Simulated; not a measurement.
Geometry (Å), basis aug-cc-pVDZ:
```xyz
8

C     -1.53205     0.20257    -0.14305
C     -0.28430    -0.60302    -0.43480
N      0.84794    -0.05271     0.13939
C      1.79066     0.38218     0.69527
H     -1.49562     1.27736    -0.43847
H     -1.77493     0.19674     0.92748
H     -2.38894    -0.24060    -0.66362
H     -0.12190    -0.75484    -1.50560
```

Output of a run of the program:

```
WARN dft: RAYON_NUM_THREADS=4 ignored (pool sized by the plan → 4); use --threads N
Functional definition: HF
integrals: 0.27 GiB planned
1282 factors; integrals over basis functions are off by at most 9.1e-4 eV
mean field: 0.47 GiB planned
mean field evaluation 1: about -4632.4048 eV, gradient 2.2e1 eV
mean field evaluation 2: about -4632.4064 eV, gradient 2.2e1 eV
mean field evaluation 4: about -4634.2475 eV, gradient 4.5e0 eV
mean field evaluation 8: about -4634.3090 eV, gradient 1.5e-1 eV
mean field evaluation 16: about -4634.3008 eV, gradient 1.2e0 eV
mean field -4634.30941025 eV, -170.3077295789 hartree, gradient 1.9e-6 eV, S^2 0.000000; 0 other end points of the search recorded, 0 dependent functions left out
4 core orbitals not correlated
reference -4634.30941025 eV, -170.3077295789 hartree; 11, 11 occupied and 113, 113 virtual orbitals, 1282 factors
densities: 1.66 GiB planned
second order -16.36496411 eV of doubles, -0.00000000 eV of singles
coupled cluster: 0.96 GiB planned
cycle   1  -16.47213038 eV  change   -1.1e-1 eV  update   1.1e-1
cycle   2  -16.97341166 eV  change   -5.0e-1 eV  update   3.7e-2
cycle   3  -17.11836313 eV  change   -1.4e-1 eV  update   1.9e-2
cycle   4  -17.11735782 eV  change    1.0e-3 eV  update   6.1e-3
cycle   5  -17.11630986 eV  change    1.0e-3 eV  update   3.4e-3
cycle   6  -17.11727374 eV  change   -9.6e-4 eV  update   1.6e-3
cycle   7  -17.11671743 eV  change    5.6e-4 eV  update   8.8e-4
cycle   8  -17.11636241 eV  change    3.6e-4 eV  update   5.1e-4
cycle   9  -17.11654264 eV  change   -1.8e-4 eV  update   2.8e-4
cycle  10  -17.11663186 eV  change   -8.9e-5 eV  update   1.3e-4
cycle  11  -17.11652127 eV  change    1.1e-4 eV  update   6.0e-5
cycle  12  -17.11656845 eV  change   -4.7e-5 eV  update   3.0e-5
cycle  13  -17.11656948 eV  change   -1.0e-6 eV  update   1.4e-5
cycle  14  -17.11657231 eV  change   -2.8e-6 eV  update   6.7e-6
cycle  15  -17.11657969 eV  change   -7.4e-6 eV  update   3.3e-6
perturbative correction -0.75805286 eV, -0.0278579286 hartree
the calculation of the forces begins
Total energy: -4652.18404279 eV, -170.9646102090 hartree
Atom 0 at    -1.532054     0.202570    -0.143051 Å, force    -0.000529     0.171021     0.030840 eV/Å
Atom 1 at    -0.284300    -0.603022    -0.434803 Å, force    -0.630232    -0.830913    -0.120451 eV/Å
Atom 2 at     0.847940    -0.052714     0.139388 Å, force    -1.115843    -0.445360    -0.741639 eV/Å
Atom 3 at     1.790655     0.382175     0.695269 Å, force     2.040030     0.961287     1.201520 eV/Å
Atom 4 at    -1.495623     1.277358    -0.438474 Å, force     0.054003     0.381602    -0.122813 eV/Å
Atom 5 at    -1.774927     0.196742     0.927482 Å, force    -0.100141    -0.022359     0.432886 eV/Å
Atom 6 at    -2.388943    -0.240603    -0.663616 Å, force    -0.343961    -0.204831    -0.218422 eV/Å
Atom 7 at    -0.121900    -0.754844    -1.505599 Å, force     0.096673    -0.010447    -0.461921 eV/Å
Dipole moment:    -0.678480     0.202449    -0.304097 e Å
```

### Question
Write an input that produces this run.

### Answer
One answer among several that fit: 
Input:
```yaml
crystal:
  periodic: [false, false, false]
  atoms:
    - {symbol: C, position_ang: [-1.53205364, 0.20257024, -0.14305090]}
    - {symbol: C, position_ang: [-0.28429961, -0.60302195, -0.43480318]}
    - {symbol: N, position_ang: [0.84794030, -0.05271356, 0.13938803]}
    - {symbol: C, position_ang: [1.79065501, 0.38217537, 0.69526916]}
    - {symbol: H, position_ang: [-1.49562287, 1.27735800, -0.43847381]}
    - {symbol: H, position_ang: [-1.77492695, 0.19674215, 0.92748200]}
    - {symbol: H, position_ang: [-2.38894340, -0.24060284, -0.66361594]}
    - {symbol: H, position_ang: [-0.12189952, -0.75484431, -1.50559893]}
basis:
  gaussian:
    orbitals: aug-cc-pVDZ
total_charge: -1
magnetization: {spin_polarized: false}
correlation: {method: ccsd_t, electrons: outside_noble_gas}
output: {forces: true}
```
